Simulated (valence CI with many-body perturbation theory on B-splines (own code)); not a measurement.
Forbidden lines of Bk LXXXIV

Computed by relativistic CI+MBPT: four valence electrons over a frozen Dirac-Fock core [Ne], a basis of 11 s, 11 p, 10 d, 8 f, 5 g, 2 h functions for each j, with the one-electron correlation potential Σ1, the two-electron term Σ2, the three-electron term Σ3, Breit, model QED; selected CI, second order for the rest, scaled by the run's own slope (own B-spline code, finite nucleus).

The last digits are not significant, and no measured levels were compared; by estimate large intervals hold to a few tenths of a per cent, small ones and those within an open d or f shell to about a per cent. Among the levels kept, up to 590 cm⁻¹ of a level comes from second order outside the variational space, and about a tenth of that is noise between levels of different J, which matters for small intervals.

Lines 1 to 21 of 21 in falling wavelength, among levels below 42009 × 10³ cm⁻¹, chosen from the decays that carry over 1 % of a level's rate. Wavelengths and rates use the calculated energies. Electric multipoles are in the length gauge, E1 and E2 with the static RPA response of the core. S is in atomic units (e²a₀⁴ for E2 and M2, e²a₀⁶ for E3), for M1 in squared Bohr magnetons. Weak lines are less certain than strong ones. Lines between different terms over intervals too small for the method are left out, as are lines whose strength nearly cancels.

Levels are named by their leading jj configuration (3d3/2^4 stands for four electrons in 3d with j = 3/2), which in mixed levels can hold well under half, so a name can repeat and another be missing. Letters in brackets count levels of one name in rising energy.

| λ vac (nm) | Upper | Lower | Type | A (s⁻¹) | S (a.u.) |
| --- | --- | --- | --- | --- | --- |
| 0.9546 | (3s 3p1/2 3p3/2 3d5/2) J=4 [a] | (3s 3p1/2^2 3d5/2) J=3 | M1 | 1.15e+10 | 3.33e+00 |
| 0.9379 | (3s 3p1/2 3p3/2 3d3/2) J=0 | (3s 3p1/2^2 3d3/2) J=1 | M1 | 1.17e+10 | 3.58e-01 |
| 0.9358 | (3s 3p1/2 3p3/2 3d3/2) J=1 [a] | (3s 3p1/2^2 3d3/2) J=1 | M1 | 1.11e+10 | 1.01e+00 |
| 0.9316 | (3s 3p1/2 3p3/2 3d5/2) J=5 | (3s 3p1/2^2 3d5/2) J=3 | E2 | 8.48e+08 | 5.84e-04 |
| 0.9232 | (3s^2 3p3/2 3d5/2) J=4 | (3s^2 3p1/2 3d5/2) J=3 | M1 | 1.10e+10 | 2.89e+00 |
| 0.9232 | (3s^2 3p3/2 3d5/2) J=4 | (3s^2 3p1/2 3d5/2) J=3 | E2 | 3.68e+08 | 1.98e-04 |
| 0.9208 | (3s^2 3p3/2 3d5/2) J=4 | (3s^2 3p1/2 3d5/2) J=2 | E2 | 6.71e+08 | 3.57e-04 |
| 0.9150 | (3s^2 3p1/2 3p3/2) J=1 | (3s^2 3p1/2^2) J=0 | M1 | 1.44e+10 | 1.23e+00 |
| 0.9071 | (3s^2 3p3/2^2) J=2 | (3s^2 3p1/2 3p3/2) J=2 | M1 | 1.10e+10 | 1.53e+00 |
| 0.9071 | (3s^2 3p3/2^2) J=2 | (3s^2 3p1/2 3p3/2) J=2 | E2 | 1.63e+09 | 4.46e-04 |
| 0.9070 | (3s^2 3p1/2 3p3/2) J=2 | (3s^2 3p1/2^2) J=0 | E2 | 9.23e+08 | 2.53e-04 |
| 0.8992 | (3s^2 3p3/2^2) J=2 | (3s^2 3p1/2 3p3/2) J=1 | M1 | 1.11e+10 | 1.49e+00 |
| 0.8992 | (3s^2 3p3/2^2) J=2 | (3s^2 3p1/2 3p3/2) J=1 | E2 | 7.11e+08 | 1.87e-04 |
| 0.8885 | (3s^2 3p3/2^2) J=0 | (3s^2 3p1/2 3p3/2) J=2 | E2 | 2.52e+09 | 1.25e-04 |
| 0.8810 | (3s^2 3p3/2^2) J=0 | (3s^2 3p1/2 3p3/2) J=1 | M1 | 2.32e+10 | 5.89e-01 |
| 0.6416 | (3s 3p1/2 3p3/2 3d3/2) J=4 | (3s^2 3p1/2 3p3/2) J=2 | E2 | 3.31e+09 | 2.89e-04 |
| 0.6350 | (3s 3p1/2^2 3d3/2) J=2 | (3s^2 3p1/2^2) J=0 | E2 | 4.27e+09 | 1.97e-04 |
| 0.6322 | (3p1/2^2 3d3/2^2) J=2 | (3s 3p1/2^2 3d3/2) J=2 | E2 | 8.56e+09 | 3.86e-04 |
| 0.6287 | (3p1/2^2 3d3/2^2) J=2 | (3s 3p1/2^2 3d3/2) J=1 | E2 | 4.03e+09 | 1.77e-04 |
| 0.6204 | (3p1/2^2 3d3/2^2) J=0 | (3s 3p1/2^2 3d3/2) J=2 | E2 | 1.36e+10 | 1.11e-04 |
| 0.5468 | (3s 3p1/2^2 3d5/2) J=2 | (3s^2 3p1/2^2) J=0 | E2 | 1.57e+10 | 3.43e-04 |

Time and hardware: the run behind this needed 1.7 min of wall time on one thread of Arm Neoverse V2. The host was shared with other jobs, which can slow a run.
